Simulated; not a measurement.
Reactions of CH₄SZn (`C[S][ZnH]`).

Program: an electronic-structure code. Geometries: PBE0-D4/def2-TZVP. ΔE: electronic, gas phase. CCSD(T)/CBS adds triple-zeta CCSD(T) − MP2 to the extrapolated MP2 energy (def2 sets, frozen cores). This one scheme is used for every species. Functionals use def2-TZVPP. For Br, Ga, Ge outer-core shells are correlated without core-valence functions, which leaves a few kJ/mol of doubt a bond. Scalar relativity is left out up to krypton. One conformer a species, not always the lowest.

```json
{"reaction": "`C[S][ZnH]` + `CNC` → `C[N](C)[ZnH]` + CH₃SH", "PBE-D4 (kcal/mol)": "17.5", "ωB97X-V (kcal/mol)": "17.8"}
{"reaction": "`C[S][ZnH]` + `BSC=C` → `B[S][ZnH]` + `C=CSC`", "PBE-D4 (kcal/mol)": "-2.0", "ωB97X-V (kcal/mol)": "-2.3"}
{"reaction": "`C[S][ZnH]` + `CC(C)S[SiH3]` → `C[S][Zn][CH](C)C` + `[SiH3]S`", "PBE-D4 (kcal/mol)": "-1.2", "ωB97X-V (kcal/mol)": "-0.3"}
{"reaction": "`C[S][ZnH]` + `[OH][GeH3]` → `[ZnH][O][GeH3]` + CH₃SH", "PBE-D4 (kcal/mol)": "6.7", "ωB97X-V (kcal/mol)": "4.7"}
{"reaction": "`C[S][ZnH]` + `C#CC` → `[CH3][ZnH]` + `C#CSC`", "PBE-D4 (kcal/mol)": "23.3", "ωB97X-V (kcal/mol)": "26.0"}
{"reaction": "`C[S][ZnH]` + `O[SiH2]F` → `F[SiH2][O][ZnH]` + CH₃SH", "PBE-D4 (kcal/mol)": "2.7", "ωB97X-V (kcal/mol)": "-0.1"}
{"reaction": "`C[S][ZnH]` + CH₃OH → `C[O][ZnH]` + CH₃SH", "PBE-D4 (kcal/mol)": "11.1", "ωB97X-V (kcal/mol)": "10.0"}
{"reaction": "`C[S][ZnH]` + `C=C(O)C(=C)F` → `C[S][Zn][F]` + `C=CC(=C)O`", "PBE-D4 (kcal/mol)": "-30.8", "ωB97X-V (kcal/mol)": "-32.3"}
{"reaction": "`C[S][ZnH]` + `CO[CH2][GaH2]` → `CO[CH2][GaH][ZnH]` + CH₃SH", "PBE-D4 (kcal/mol)": "7.3", "ωB97X-V (kcal/mol)": "10.5"}
{"reaction": "`C[S][ZnH]` + `CC(Br)BS` → `C[S][Zn][Br]` + `CCBS`", "PBE-D4 (kcal/mol)": "-42.0", "ωB97X-V (kcal/mol)": "-46.0"}
```

Problem. Give the CCSD(T)/CBS values in the same order. (Estimate.)

Solution. The program gave: 18.1, -2.3, -1.5, 4.9, 26.3, 0.4, 11.0, -37.0, 9.7, -46.9 kcal/mol.

Largest T1 diagnostic: 0.017, for `B[S][ZnH]`.

Wall times of runs on species here (6 to 16 atoms): PBE-D4/def2-TZVPP single point (27 runs), 0.4 to 3.7 s each on 2 to 4 threads, plus one NVIDIA H100 GPU for 3 of the runs; PBE0-D4/def2-TZVP vibrational analysis (22 runs), 7.5 s to 4.3 min each on 2 to 4 threads, plus one NVIDIA H100 GPU for one of the runs. They ran on various AMD EPYC, Arm Neoverse and Intel Xeon processors (where recorded). Some hosts and some GPUs were shared with other jobs. The program was a development build.
